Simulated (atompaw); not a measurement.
## Plane-wave convergence, PAW (atompaw) potential for C (Z = 6)

* Element: carbon (C)
* Generator: atompaw 4.2.0.5
* Type: PAW
* Functional: PBE
* Relativity: scalar-relativistic
* Frozen core: [He]
* Valence charge: 4
* Reference configuration: 2s2 2p1 (charge +1)
* Partial waves: 2s (bound): rc 2.90 bohr; 2s channel at -0.1 Ry: rc 2.90 bohr; 2p (bound): rc 2.90 bohr; 2p channel at 1.15 Ry: rc 2.90 bohr
* Local potential: bessel scheme, radius 2.70 bohr
* Core correction: smooth core density matched at 2.75 bohr
* Augmentation charge: sinc compensation charge, radius 2.90 bohr; PAW radius 2.90 bohr; waves and projectors: custom polynom2 7 10 vanderbiltortho

The pseudo-atom Hamiltonian at the reference potential is diagonalised in spherical Bessel functions j_l(qr) that vanish at 20 bohr, with q² up to the cutoff. All-electron valence levels (Ry): 2s -1.8932, 2p -1.2498.

Question: How do the lowest levels (Ry) of each channel move with the cutoff, and are there ghosts?

Answer:

| cutoff (Ry) | s #1 | s #2 | p #1 | p #2 | d #1 | d #2 | f #1 | f #2 | Σ f·Δε (mRy) |
| --- | --- | --- | --- | --- | --- | --- | --- | --- | --- |
| 8 | -1.8906 | -0.3701 | -1.2417 | -0.2437 | -0.1427 | -0.0456 | -0.0437 | 0.0638 | 13.4 |
| 10 | -1.8907 | -0.3701 | -1.2467 | -0.2451 | -0.1427 | -0.0456 | -0.0437 | 0.0638 | 8.1 |
| 12 | -1.8916 | -0.3703 | -1.2476 | -0.2453 | -0.1427 | -0.0456 | -0.0437 | 0.0638 | 5.5 |
| 15 | -1.8925 | -0.3705 | -1.2481 | -0.2454 | -0.1427 | -0.0456 | -0.0437 | 0.0638 | 3.1 |
| 21 | -1.8929 | -0.3706 | -1.2494 | -0.2458 | -0.1427 | -0.0456 | -0.0437 | 0.0638 | 1.1 |
| 25 | -1.8930 | -0.3706 | -1.2494 | -0.2458 | -0.1427 | -0.0456 | -0.0437 | 0.0638 | 0.8 |
| 30 | -1.8931 | -0.3707 | -1.2497 | -0.2459 | -0.1427 | -0.0456 | -0.0437 | 0.0638 | 0.4 |
| 35 | -1.8931 | -0.3707 | -1.2497 | -0.2459 | -0.1427 | -0.0456 | -0.0437 | 0.0638 | 0.3 |
| 400 | -1.8932 | -0.3707 | -1.2498 | -0.2459 | -0.1427 | -0.0456 | -0.0437 | 0.0638 | 0.0 |

Result: no extra level below or beside the all-electron valence levels (s, p, d, f tested); 10 mRy is reached at 10 Ry and 1 mRy at 25 Ry.

Timing: the atompaw run behind this took 0.58 s of wall time on one thread (processor not recorded).
